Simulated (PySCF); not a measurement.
Isomers of C4H14BN, mass 87.122 u with the commonest isotopes. Method used: PBE0-D3(BJ)/def2-SVP geometry optimisation, gas phase in PySCF 2.14.0. One conformer each, none proved a minimum here; rigid rotors.

Question: Order these by rotational constant B, smallest first.
A. `[H]B([H])([H])<-NC(C)(C)C` (B(NH2tBu)H3)
B. B(NH2Me)Me3, `CN->B(C)(C)C`
C. `[CH3:1][CH2:2][B@@H-:3]([CH3:4])[NH2+:5][CH3:6]` with C1–C2–B3–C4 -179°, C2–B3–N5–C6 172°
D. B(NMe2Et)H3 (`[H]B([H])([H])<-N(C)(C)CC`)

Answer: C (2216 MHz), B (2341 MHz), A (2478 MHz), D (2635 MHz).

Question: Order these by dipole moment, largest first.
A. B(NH2tBu)H3, `[H]B([H])([H])<-NC(C)(C)C`
B. B(NMe2Et)H3 (`[H]B([H])([H])<-N(C)(C)CC`)
C. `[CH3:1][CH2:2][B@@H-:3]([CH3:4])[NH2+:5][CH3:6]` with C1–C2–B3–C4 -179°, C2–B3–N5–C6 172°

Answer: A (5.60 D), B (5.01 D), C (4.71 D).

Question: Order these by out-of-plane moment Σ m c² = (Ia + Ib − Ic)/2, smallest first.
A. B(NH2Me)Me3 (`CN->B(C)(C)C`)
B. B(NH2tBu)H3 (`[H]B([H])([H])<-NC(C)(C)C`)
C. B(NMe2Et)H3, `[H]B([H])([H])<-N(C)(C)CC`
D. `[CH3:1][CH2:2][B@@H-:3]([CH3:4])[NH2+:5][CH3:6]` with C1–C2–B3–C4 -179°, C2–B3–N5–C6 172°

Answer: D (14.97 u·Å²), C (55.37 u·Å²), B (58.89 u·Å²), A (67.62 u·Å²).

| SMILES | point group | Ia (u·Å²) | Ib (u·Å²) | Ic (u·Å²) | κ | μa (D) | μb (D) | μc (D) |
| --- | --- | --- | --- | --- | --- | --- | --- | --- |
| [H]B([H])([H])<-NC(C)(C)C | – | 117.82 | 203.91 | 203.94 | -1.00 | 5.25 | 1.87 | 0.46 |
| CC[B@@H-](C)[NH2+]C | C1 | 121.35 | 228.07 | 319.48 | -0.51 | 2.54 | 3.46 | 1.94 |
| [H]B([H])([H])<-N(C)(C)CC | C1 | 115.08 | 191.82 | 196.16 | -0.94 | 0.61 | 4.94 | 0.58 |
| CN->B(C)(C)C | Cs | 135.43 | 215.87 | 216.06 | -1.00 | 4.18 | 2.12 | 0.78 |

Time and hardware: 4 timed runs behind this (PBE0-D3(BJ)/def2-SVP geometry optimisation; inputs of 20 atoms) took 88 s to 4.6 min of wall time each, on one thread of various AMD EPYC, Arm Neoverse and Intel Xeon processors. The hosts were shared with other jobs.
